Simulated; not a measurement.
Harmonic frequencies (cm⁻¹) at PBE0-D4/def2-TZVP from the program: 87, 99, 119, 347, 403, 500, 535, 608, 691, 734, 763, 864, 919, 1096, 1166, 2130, 2136, 2402, 2414, 2596, 2691.

Each molecule was computed in one conformer, which needn't be the lowest.

(1) Which molecule is it?
A. `[BH2][GeH2][PH2]`
B. `[BH]1C[SiH2][AlH]1`
C. `C1C[AsH]N1`
D. `F[CH2][GeH2][Br]`

Answers

(1) A.

Wall times of runs on species here: PBE0-D4/def2-TZVP vibrational analysis (4 runs), 94 s to 3.5 min each. They ran on 2 to 4 threads of Arm Neoverse V2 or Intel Xeon Platinum 8223CL (where recorded). Some shared hosts; development build.
